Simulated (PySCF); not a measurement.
H3AlCl3N, charge -1, doublet, at the geometry of the source list (a state made from the parent by changing its charge; the spin is typed, not shown lowest) (in this run its highest filled SCF level lies above zero, so its values depend strongly on the basis, on diffuse functions most of all); REVPBE/6-31G* (PySCF).

Here is a job for PySCF.
```python
from pyscf import gto, scf, dft

mol = gto.Mole()
mol.atom = '''
    Al   -0.049600    0.741200    0.802800
    Cl    1.948400    1.192900    0.934500
    Cl   -0.860100   -0.442400    2.271000
    Cl   -1.279600    2.107900   -0.109700
    N     0.047900   -0.716300   -0.775800
    H    -0.640000   -0.513700   -1.497500
    H    -0.135900   -1.650400   -0.416900
    H     0.968800   -0.719200   -1.208400
'''
mol.basis = '6-31g*'
mol.charge = -1
mol.spin = 1
mol.verbose = 4
mol.build()

mf = dft.UKS(mol)
mf.xc = 'revpbe'
mf.kernel()
```

It wrote (shortened):

```
PySCF version 2.14.0

[INPUT] verbose = 4
[INPUT] num. atoms = 8
[INPUT] num. electrons = 75
[INPUT] charge = -1
[INPUT] spin (= nelec alpha-beta = 2S) = 1
[INPUT] symmetry False subgroup None
[INPUT] Mole.unit = angstrom
[INPUT] Symbol           X                Y                Z      unit          X                Y                Z       unit  Magmom
[INPUT]  1 Al    -0.049600000000   0.741200000000   0.802800000000 AA   -0.093730415778   1.400665003528   1.517072132801 Bohr   0.0
[INPUT]  2 Cl     1.948400000000   1.192900000000   0.934500000000 AA    3.681942381103   2.254254293994   1.765949063406 Bohr   0.0
[INPUT]  3 Cl    -0.860100000000  -0.442400000000   2.271000000000 AA   -1.625353439738  -0.836014837508   4.291568028887 Bohr   0.0
[INPUT]  4 Cl    -1.279600000000   2.107900000000  -0.109700000000 AA   -2.418093548993   3.983353697971  -0.207302955865 Bohr   0.0
[INPUT]  5 N      0.047900000000  -0.716300000000  -0.775800000000 AA    0.090517881367  -1.353610823026  -1.466049527438 Bohr   0.0
[INPUT]  6 H     -0.640000000000  -0.513700000000  -1.497500000000 AA   -1.209424719722  -0.970752310189  -2.829864871536 Bohr   0.0
[INPUT]  7 H     -0.135900000000  -1.650400000000  -0.416900000000 AA   -0.256813780328  -3.118803995982  -0.787826821331 Bohr   0.0
[INPUT]  8 H      0.968800000000  -0.719200000000  -1.208400000000 AA    1.830766669479  -1.359091028787  -2.283545048924 Bohr   0.0

nuclear repulsion = 425.540146965088
number of shells = 44
number of NR pGTOs = 243
number of NR cGTOs = 92
basis = 6-31g*
ecp = {}

******** <class 'pyscf.dft.uks.UKS'> ********
method = UKS
initial guess = minao
damping factor = 0
level_shift factor = 0
DIIS = <class 'pyscf.scf.diis.CDIIS'>
diis_start_cycle = 1
diis_space = 8
diis_damp = 0
SCF conv_tol = 1e-09
SCF conv_tol_grad = None
SCF max_cycles = 50
direct_scf = True
direct_scf_tol = 1e-13
number electrons alpha = 38  beta = 37
XC library pyscf.dft.libxc version 7.1.2
    S. Lehtola, C. Steigemann, M. J. T. Oliveira, and M. A. L. Marques,  SoftwareX 7, 1–5 (2018)
XC functionals = revpbe
    Y. Zhang and W. Yang,  Phys. Rev. Lett. 80, 890 (1998)
    J. P. Perdew, K. Burke, and M. Ernzerhof,  Phys. Rev. Lett. 77, 3865 (1996)
    J. P. Perdew, K. Burke, and M. Ernzerhof,  Phys. Rev. Lett. 78, 1396 (1997)
radial grids:
    Treutler-Ahlrichs [JCP 102, 346 (1995); DOI:10.1063/1.469408] (M4) radial grids

becke partition: Becke, JCP 88, 2547 (1988); DOI:10.1063/1.454033
pruning grids: <function nwchem_prune>
grids dens level: 3
symmetrized grids: False
atomic radii adjust function: <function treutler_atomic_radii_adjust>
small_rho_cutoff = 0
Set gradient conv threshold to 3.16228e-05
tot grids = 119152
init E= -1679.71289570071

cycle= 1 E= -1679.22998898426  delta_E= 0.483  |g|= 0.416  |ddm|= 3.43
cycle= 2 E= -1679.1414724016  delta_E= 0.0885  |g|= 0.563  |ddm|= 5.49
cycle= 3 E= -1679.35997196734  delta_E= -0.218  |g|= 0.0737  |ddm|= 4.24
cycle= 4 E= -1679.35282037169  delta_E= 0.00715  |g|=  0.1  |ddm|= 1.81
cycle= 5 E= -1679.36193041715  delta_E= -0.00911  |g|= 0.0248  |ddm|=  1.9
cycle= 6 E= -1679.36262948231  delta_E= -0.000699  |g|= 0.0107  |ddm|= 0.664
cycle= 7 E= -1679.36278463205  delta_E= -0.000155  |g|= 0.00203  |ddm|= 0.173
cycle= 8 E= -1679.36278828269  delta_E= -3.65e-06  |g|= 0.00128  |ddm|= 0.0605
cycle= 9 E= -1679.36278958755  delta_E= -1.3e-06  |g|= 0.000688  |ddm|= 0.00824
cycle= 10 E= -1679.36279019222  delta_E= -6.05e-07  |g|= 2.38e-05  |ddm|= 0.0116
cycle= 11 E= -1679.36279019223  delta_E= -1.23e-11  |g|= 1.68e-05  |ddm|= 0.000235
Extra cycle  E= -1679.36279018463  delta_E= 7.6e-09  |g|= 8.18e-05  |ddm|= 0.0017
converged SCF energy = -1679.36279018463  <S^2> = 0.75136105  2S+1 = 2.0013606
```
